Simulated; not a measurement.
The multiplicity was assumed; other spin states weren't computed.

B3LYP has the VWN-RPA correlation part, as in Gaussian. 

Cartesian coordinates (Å):
```xyz
20

B      2.6147     0.0002     0.7507
B      2.1156     1.5373     0.7492
B      0.8087     2.4882     0.7480
B     -0.8076     2.4885     0.7483
B     -2.1148     1.5380     0.7498
B     -2.6145     0.0011     0.7515
B     -2.1154    -1.5360     0.7525
B     -0.8085    -2.4869     0.7527
B      0.8078    -2.4872     0.7525
B      2.1151    -1.5367     0.7519
B      2.4878     0.8071    -0.7514
B      1.5373     2.1143    -0.7529
B      0.0003     2.6139    -0.7534
B     -1.5367     2.1148    -0.7525
B     -2.4877     0.8079    -0.7507
B     -2.4880    -0.8084    -0.7493
B     -1.5375    -2.1156    -0.7487
B     -0.0006    -2.6153    -0.7488
B      1.5365    -2.1161    -0.7492
B      2.4875    -0.8092    -0.7500
```
Charge 0, multiplicity 1.

### Question
Estimate the HOMO, dipole moment and HOMO–LUMO gap that B3LYP-D3(BJ)/def2-SVPD // PBE0-D3(BJ)/def2-SVP returns for this input.

### Answer

- HOMO: -5.89 eV
- dipole moment: 0.00 D
- HOMO–LUMO gap: 2.40 eV
